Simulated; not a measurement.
Species: B$_{2}$H$_{6}$ (charge 0, singlet). 
Coordinates optimised at B3LYP-D3(BJ)/def2-TZVP:
SMILES: B.B
```xyz
8

B      0.8790     0.0024     0.0017
B     -0.8790    -0.0024    -0.0017
H     -0.0027     0.9741    -0.0040
H      1.4545     0.0082     1.0391
H      1.4585    -0.0002    -1.0335
H      0.0027    -0.9741     0.0040
H     -1.4585     0.0002     1.0335
H     -1.4545    -0.0082    -1.0391
```

Computed values are from the program. Valence correlation only, unless marked. Open shells are spin-unrestricted. Spin-orbit coupling is left out. Non-relativistic. CBS marks a two-point X^-3 extrapolation of the correlation energy; Hartree-Fock from the larger set. The bracket is a focal-point correction in the basis named.

- atomisation energy De: 2533.5 kJ/mol at RI-MP2/CBS(aug-cc-pVTZ,aug-cc-pVQZ)+[CCSD(T)-MP2]/aug-cc-pVTZ
- total energy: -53.1730 Eh at RI-MP2/CBS(aug-cc-pVTZ,aug-cc-pVQZ)+[CCSD(T)-MP2]/aug-cc-pVTZ
- dipole moment: 0.00 D at CCSD(T)/aug-cc-pVDZ
- T1 diagnostic: 0.010 at CCSD/aug-cc-pVTZ
